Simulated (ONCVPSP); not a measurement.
**Which change was made? (U, ONCV)**

```json
{"Element": "uranium", "Generator": "ONCVPSP 4.0.1", "Type": "optimised norm-conserving Vanderbilt (ONCV)", "Functional": "LDA (Perdew-Wang 92)", "Relativity": "fully relativistic", "Frozen core": "[Xe] 4f14 5d10", "Valence charge": "14", "Reference configuration": "5f3 6s2 6p6 6d1 7s1.5 7p0.5", "Partial waves": "6s+7s: rc 2.30 bohr, ncon 4, nbas 8, qcut 4.7 1/bohr, 2 projectors; 6p+7p: rc 3.30 bohr, ncon 4, nbas 8, qcut 4.5 1/bohr, 2 projectors; 6d: rc 3.45 bohr, ncon 3, nbas 7, qcut 5.1 1/bohr, 1 projector; 5f: rc 1.45 bohr, ncon 4, nbas 8, qcut 12.9 1/bohr, 2 projectors, debl 3.1 Ha", "Local potential": "polynomial inside 1.25 bohr (lpopt 5, dvloc0 0 Ha)", "Core correction": "Teter function, fcfact 2.75, rcfact 1.15"}
```

Open shells are filled in proportion to 2j + 1.

Cutoffs, loose and tight: the cutoffs (Ha) at which the residual kinetic energy of the hardest occupied pseudo-wave falls to 1 and 0.1 mHa per electron. They do not see the model core or the augmentation charge, which bear on the density cutoff. Test errors are all-electron minus pseudo excitation energies from the reference, over the configurations 5f3 6s2 6p6 6d1 7s2 7p0; 5f3 6s2 6p6 6d1 7s1 7p0; 5f3 6s2 6p6 6d1 7s0 7p0; 5f3 6s2 6p6 6d0 7s2 7p0; variants that change the core or the reference have their own tests.

The base gives: outcome: generated; cutoff, loose: 55 Ha; cutoff, tight: 63 Ha; bound ghosts: s, p3/2; GHOST(+) flags above zero: d5/2, p1/2, d3/2; largest test error (meV): -8.6.

Q: After one change the result is: outcome: generated; cutoff, loose: 47 Ha; cutoff, tight: 55 Ha; bound ghosts: s, p1/2; GHOST(+) flags above zero: none; largest test error (meV): -6.1. Which change was it?
A. all radii but the core radius scaled by about 0.95 (s 2.18, p 3.12, d 3.26, f 1.38 bohr); local potential polynomial inside 1.18 bohr (lpopt 5, dvloc0 0 Ha)
B. all radii but the core radius scaled by about 1.26 (s 2.90, p 4.14, d 4.34, f 1.82 bohr); local potential polynomial inside 1.58 bohr (lpopt 5, dvloc0 0 Ha)
C. all radii but the core radius scaled by about 0.77 (s 1.76, p 2.54, d 2.64, f 1.12 bohr); local potential polynomial inside 0.96 bohr (lpopt 5, dvloc0 0 Ha)

A: B. The others give: all radii but the core radius scaled by about 0.77 (s 1.76, p 2.54, d 2.64, f 1.12 bohr); local potential polynomial inside 0.96 bohr (lpopt 5, dvloc0 0 Ha) → outcome: generated; cutoff, loose: 64 Ha; cutoff, tight: 75 Ha; bound ghosts: s, p3/2, d5/2, p1/2, d3/2; GHOST(+) flags above zero: s; largest test error (meV): -4.1 | all radii but the core radius scaled by about 0.95 (s 2.18, p 3.12, d 3.26, f 1.38 bohr); local potential polynomial inside 1.18 bohr (lpopt 5, dvloc0 0 Ha) → outcome: generated; cutoff, loose: 57 Ha; cutoff, tight: 65 Ha; bound ghosts: s, p3/2, d5/2, p1/2; GHOST(+) flags above zero: none; largest test error (meV): 4 of 4 tests not solved or not reliable.

Cost: 4 timed runs behind this needed 11 to 14 s of wall time each, on one thread (processor not recorded).
